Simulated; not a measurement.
Reactions of BBr2Cl, SMILES `ClB(Br)Br`.

Program: an electronic-structure code. Geometries: PBE0-D4/def2-TZVP. ΔE: electronic, gas phase. CCSD(T)/CBS is the MP2 limit (def2-TZVPP, def2-QZVPP) plus CCSD(T) − MP2 in def2-TZVPP, frozen cores. def2 core potentials past Kr. For Br, Ge, Sn outer-core shells are correlated without core-valence functions, which leaves a few kJ/mol of doubt a bond. Scalar relativity is left out up to krypton. One conformer a species, not always the lowest.

```csv
reaction,MP2/CBS(def2) (kJ/mol),CCSD(T)/CBS(def2) (kJ/mol)
`ClB(Br)Br` + `C[CH2][GeH]([F])[Cl]` → `CCB(Cl)Br` + `[F][GeH]([Cl])[Br]`,-14,-18
`ClB(Br)Br` + `C[O][Sn]([CH3])([F])[SH]` → `FB(Br)Br` + `C[O][Sn]([CH3])([SH])[Cl]`,-85,-87
`ClB(Br)Br` + `[SiH3]O[SiH](Br)O[SiH3]` → `BrB(Br)Br` + `[SiH3]O[SiH](Cl)O[SiH3]`,2,3
`ClB(Br)Br` + `CB(N)O[SiH3]` → `CB(Cl)Br` + `NB(Br)O[SiH3]`,-27,-28
```

Largest T1 diagnostic: 0.013, for `C[O][Sn]([CH3])([F])[SH]`.

Wall times of runs on species here: PBE0-D4/def2-TZVP vibrational analysis (8 runs), 14 s to 3.4 min each. They ran on 2 to 4 threads of various Arm Neoverse and Intel Xeon processors (where recorded). Some shared hosts; development build.
